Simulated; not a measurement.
The gradient vanishes at this geometry of H4SSi2.

```xyz
7

Si     0.4141    -0.3397    -0.1619
Si    -1.7061     0.1692     0.2455
S      2.0111     1.0759    -0.0115
H      0.9506    -1.6830     0.2296
H     -2.0456     1.4905    -0.3855
H     -2.5235    -0.9053    -0.4188
H      2.8995     0.1924     0.5027
```
Charge 0, spin multiplicity 1.

Task: Is this stationary point a minimum or a saddle point for PBE/def2-TZVP, restricted as run? Give the evidence from the Hessian.

Result: Minimum. Vibrational wavenumbers (cm⁻¹): 114, 189, 232, 359, 393, 475, 496, 562, 684, 780, 887, 2108 (the lowest ones). Another start of this set ends 33.5 kcal/mol lower at this level ([SiH2]1[SiH2]S1; C2v).
